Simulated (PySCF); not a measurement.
Energy landscape of H2N (cation, charge +1), singlet (an excited state: the ground state is a triplet): symmetric bend, bond length relaxed. Scanned: H-N-H angle. Other coordinates (N-H bond length) were minimised at B3LYP/def2-TZVP.

- RHF/STO-3G = restricted Hartree-Fock/STO-3G (PySCF)
- B3LYP/cc-pVTZ (PySCF)
- CCSD on RHF/cc-pVTZ, 1 core orbital frozen (PySCF)

Energies in mEh, each method relative to its own lowest point.

| a / ° | RHF/STO-3G | B3LYP | CCSD |
|---|---|---|---|
| 180 | 0.0 | 38.8 | 38.4 |
| 172 | ___ | 37.7 | 37.4 |
| 164 | ___ | 34.5 | 34.3 |
| 156 | 11.6 | 29.6 | 29.6 |
| 148 | 20.8 | 23.5 | 23.6 |
| 140 | ___ | 16.9 | 17.1 |
| 132 | 47.4 | 10.6 | 10.7 |
| 124 | ___ | 5.3 | 5.3 |
| 116 | ___ | 1.6 | 1.5 |
| 108 | 110.5 | 0.0 | 0.0 |
| 100 | 139.0 | 1.1 | 1.2 |
| 92 | 172.2 | 5.3 | 5.4 |
| 84 | 210.8 | 12.8 | 13.0 |
| 76 | 256.2 | 24.0 | 24.3 |
| 68 | 309.7 | 38.8 | 39.3 |
| 60 | 373.1 | 57.3 | 58.0 |

Task: What belongs in the gaps?

Result: 
- 172, RHF/STO-3G: 1.3
- 164, RHF/STO-3G: 5.2
- 140, RHF/STO-3G: 32.6
- 124, RHF/STO-3G: 65.1
- 116, RHF/STO-3G: 86.0
